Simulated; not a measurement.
Input and output for `CCCCCCCCCCCCCCB(O)O`.

```yaml
crystal:
  periodic: [false, false, false]
  atoms:
    - {symbol: C, position_ang: [7.785926, 1.522402, 0.025374]}
    - {symbol: C, position_ang: [6.485019, 1.720134, 0.794566]}
    - {symbol: C, position_ang: [5.271724, 1.110668, 0.095492]}
    - {symbol: C, position_ang: [3.968988, 1.302348, 0.870005]}
    - {symbol: C, position_ang: [2.713479, 0.796881, 0.155957]}
    - {symbol: C, position_ang: [2.680788, -0.714558, -0.072885]}
    - {symbol: C, position_ang: [1.423964, -1.219774, -0.784809]}
    - {symbol: C, position_ang: [0.124822, -1.039837, -0.001359]}
    - {symbol: C, position_ang: [-1.091686, -1.632863, -0.706920]}
    - {symbol: C, position_ang: [-2.394220, -1.461688, 0.069916]}
    - {symbol: C, position_ang: [-3.610692, -2.033352, -0.654897]}
    - {symbol: C, position_ang: [-4.911025, -1.982739, 0.150771]}
    - {symbol: C, position_ang: [-5.340099, -0.585903, 0.611755]}
    - {symbol: C, position_ang: [-5.540926, 0.434236, -0.511625]}
    - {symbol: B, position_ang: [-6.053454, 1.867250, -0.050717]}
    - {symbol: O, position_ang: [-6.235983, 2.199063, 1.259980]}
    - {symbol: O, position_ang: [-6.335180, 2.859592, -0.947172]}
    - {symbol: H, position_ang: [7.730315, 1.981320, -0.975876]}
    - {symbol: H, position_ang: [8.006150, 0.451179, -0.116792]}
    - {symbol: H, position_ang: [8.643466, 1.971768, 0.550370]}
    - {symbol: H, position_ang: [6.306473, 2.799758, 0.955006]}
    - {symbol: H, position_ang: [6.578381, 1.280012, 1.804953]}
    - {symbol: H, position_ang: [5.166720, 1.558354, -0.912219]}
    - {symbol: H, position_ang: [5.460468, 0.034259, -0.072331]}
    - {symbol: H, position_ang: [4.054585, 0.803428, 1.854644]}
    - {symbol: H, position_ang: [3.844964, 2.378621, 1.090520]}
    - {symbol: H, position_ang: [1.830709, 1.098080, 0.746680]}
    - {symbol: H, position_ang: [2.614628, 1.312224, -0.819432]}
    - {symbol: H, position_ang: [3.562398, -1.014550, -0.665769]}
    - {symbol: H, position_ang: [2.782085, -1.230746, 0.901805]}
    - {symbol: H, position_ang: [1.550532, -2.293624, -1.015333]}
    - {symbol: H, position_ang: [1.330944, -0.712605, -1.764531]}
    - {symbol: H, position_ang: [0.233392, -1.506819, 0.996855]}
    - {symbol: H, position_ang: [-0.060291, 0.033432, 0.187511]}
    - {symbol: H, position_ang: [-1.198155, -1.166437, -1.705283]}
    - {symbol: H, position_ang: [-0.917687, -2.709072, -0.898294]}
    - {symbol: H, position_ang: [-2.547926, -0.385623, 0.275515]}
    - {symbol: H, position_ang: [-2.296662, -1.944671, 1.061715]}
    - {symbol: H, position_ang: [-3.742128, -1.503409, -1.616780]}
    - {symbol: H, position_ang: [-3.405805, -3.085249, -0.925493]}
    - {symbol: H, position_ang: [-5.724555, -2.421198, -0.456042]}
    - {symbol: H, position_ang: [-4.808885, -2.634152, 1.038360]}
    - {symbol: H, position_ang: [-4.593925, -0.195694, 1.331112]}
    - {symbol: H, position_ang: [-6.282281, -0.689133, 1.183177]}
    - {symbol: H, position_ang: [-6.245769, 0.026262, -1.263794]}
    - {symbol: H, position_ang: [-4.593680, 0.578186, -1.067908]}
    - {symbol: H, position_ang: [-6.026525, 1.467376, 1.851278]}
    - {symbol: H, position_ang: [-6.193352, 2.576870, -1.857095]}
basis:
  gaussian: {orbitals: "6-31G*"}
hamiltonian: {xc: {name: LC-wPBE}}
scf: {omitted_lower_state_checks: [starts]}
output: {forces: true}
```

```sh
$ dft run in.yaml --threads 2 --pin off --events-out ev --progress --plain --max-ram 32768MiB --backend cuda --devices 0, --max-vram 18GiB
```

It prints (some lines left out):

```
Functional definition: LC-wPBE
4121 factors; their error is unknown
1340 factors; integrals over basis functions are off by at most 1.3e-5 eV
mean field evaluation 1: about -19775.5050 eV, gradient 7.4e1 eV
mean field evaluation 2: about -19780.8085 eV, gradient 6.0e1 eV
mean field evaluation 4: about -19787.0233 eV, gradient 3.1e0 eV
mean field evaluation 8: about -19787.0838 eV, gradient 1.0e-1 eV
mean field evaluation 16: about -19786.7515 eV, gradient 4.4e-4 eV
mean field -19786.75148988 eV, -727.1497053112 hartree, gradient 1.9e-5 eV, S^2 0.000000; 0 other end points of the search recorded, 0 dependent functions left out
reference -19786.75148989 eV, -727.1497053115 hartree; 68, 68 occupied and 249, 249 virtual orbitals, 4121 factors
Total energy: -19786.75148989 eV, -727.1497053115 hartree
Atom 0 force     0.175499    -0.055913    -0.158716 eV/Å
Atom 1 force    -0.082236     0.159923     0.308395 eV/Å
Atom 2 force     0.028169    -0.158172    -0.322097 eV/Å
Atom 3 force     0.026897     0.094588     0.292483 eV/Å
Atom 4 force    -0.200851     0.168635    -0.142068 eV/Å
Atom 5 force     0.200908    -0.168856     0.141358 eV/Å
Atom 6 force    -0.029621    -0.090866    -0.292558 eV/Å
Atom 7 force    -0.023981     0.150222     0.321849 eV/Å
Atom 8 force     0.019213    -0.175438    -0.326054 eV/Å
Atom 9 force     0.001116     0.144608     0.323403 eV/Å
Atom 10 force     0.037425    -0.080779    -0.286698 eV/Å
Atom 11 force    -0.134130    -0.169566     0.043867 eV/Å
Atom 12 force    -0.012644     0.081771     0.267881 eV/Å
Atom 13 force     0.079415    -0.132311    -0.372117 eV/Å
Atom 14 force     0.002527    -0.061161     0.057154 eV/Å
Atom 15 force    -0.007424     0.010918     0.032977 eV/Å
Atom 16 force    -0.002943     0.019079    -0.044545 eV/Å
Atom 17 force     0.001529    -0.102159     0.245930 eV/Å
Atom 18 force    -0.062782     0.254860     0.046147 eV/Å
Atom 19 force    -0.216643    -0.098628    -0.105563 eV/Å
Atom 20 force     0.059145    -0.275263    -0.066062 eV/Å
Atom 21 force    -0.006439     0.095819    -0.272335 eV/Å
Atom 22 force     0.028270    -0.100672     0.273417 eV/Å
Atom 23 force    -0.047319     0.278095     0.064337 eV/Å
Atom 24 force    -0.021763     0.113339    -0.261677 eV/Å
Atom 25 force     0.019226    -0.264254    -0.073734 eV/Å
Atom 26 force     0.233828    -0.078744    -0.129221 eV/Å
Atom 27 force     0.041853    -0.138063     0.252112 eV/Å
Atom 28 force    -0.232507     0.078708     0.129480 eV/Å
Atom 29 force    -0.041515     0.138500    -0.251467 eV/Å
Atom 30 force    -0.019017     0.263073     0.076530 eV/Å
Atom 31 force     0.024494    -0.114768     0.260201 eV/Å
Atom 32 force    -0.025022     0.104220    -0.267089 eV/Å
Atom 33 force     0.049239    -0.272441    -0.069179 eV/Å
Atom 34 force     0.026038    -0.101505     0.262339 eV/Å
Atom 35 force    -0.042910     0.270862     0.070117 eV/Å
Atom 36 force     0.032809    -0.271673    -0.074089 eV/Å
Atom 37 force    -0.021893     0.106373    -0.266610 eV/Å
Atom 38 force     0.022867    -0.125399     0.259943 eV/Å
Atom 39 force    -0.056115     0.252245     0.089212 eV/Å
Atom 40 force     0.213544     0.120499     0.139854 eV/Å
Atom 41 force    -0.017367     0.180279    -0.216319 eV/Å
Atom 42 force    -0.174274    -0.115125    -0.202583 eV/Å
Atom 43 force     0.223020     0.005141    -0.163140 eV/Å
Atom 44 force     0.168407     0.089132     0.230196 eV/Å
Atom 45 force    -0.230632    -0.050397     0.182085 eV/Å
Atom 46 force    -0.005382     0.027501    -0.050442 eV/Å
Atom 47 force    -0.000029    -0.006238     0.043096 eV/Å
Dipole moment:     0.217556    -0.559195    -0.186397 e Å
Checks for a lower state left out: starts
```

Hardware: 2 threads of AMD EPYC 7R13 on a shared host and a share (18 GiB) of an NVIDIA H100 80GB HBM3. Wall time 6 s, peak host memory 1.1 GiB.

The 6-31G sets use Cartesian d functions. LC-ωPBE has ω = 0.4 bohr⁻¹.
